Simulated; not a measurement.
The numbers below are computed, except where a source is named.
Rg, configuration [Rn] 5f14 6d10 7s1 (a chosen configuration; the ground configuration is not known). Level of theory: Dirac Kohn-Sham, PBE, spin-unpolarised, spherical densities, finite nucleus; Fermi nuclear charge, rms radius 6.05 fm (estimated from 0.836 A^(1/3) + 0.57 fm) (a radial shooting solver on a logarithmic mesh with Libxc functionals).

Radial electron density D(r) = 4 pi r^2 rho(r):

```
   r/bohr * D(r) (the largest magnitude, 228, reaches the edge; | marks zero)
 0.001571 |                         *
 0.001843 |                            *
 0.002146 |                                *
 0.002518 |                                   *
 0.002932 |                                       *
  0.00344 |                                          *
 0.004005 |                                             *
   0.0047 |                                              *
 0.005471 |                                               *
 0.006421 |                                               *
 0.007475 |                                              *
 0.008772 |                                            *
  0.01021 |                                          *
  0.01198 |                                        *
  0.01395 |                                       *
  0.01637 |                                         *
  0.01906 |                                           *
  0.02237 |                                                *
  0.02604 |                                                   *
  0.03056 |                                                     *
  0.03557 |                                                    *
  0.04174 |                                                 *
   0.0486 |                                             *
  0.05703 |                                            *
  0.06639 |                                               *
  0.07791 |                                                    *
   0.0907 |                                                      *
   0.1064 |                                                   *
   0.1239 |                                           *
   0.1454 |                                      *
   0.1693 |                                      *
   0.1986 |                                         *
   0.2313 |                                         *
   0.2714 |                                  *
   0.3159 |                        *
   0.3708 |                 *
   0.4316 |                *
   0.5065 |                 *
   0.5897 |               *
    0.692 |            *
   0.8056 |        *
   0.9453 |      *
    1.101 |    *
    1.291 |   *
    1.503 |  *
    1.764 | *
    2.054 |*
     2.41 |*
    2.806 *
    3.293 *
    3.834 *
    4.499 *
    5.237 *
    6.146 *
    7.155 *
    8.396 *
```

D(r) has 5 maxima, at r = 0.00574, 0.0313, 0.0900, 0.213, 0.494 bohr, and minima at 0.0136, 0.0548, 0.156, 0.421 bohr, inside which lie 2.24, 10.54, 30.38, 63.57 electrons.

Run time: the calculation behind this needed 0.18 s of wall time on one thread (processor not recorded).
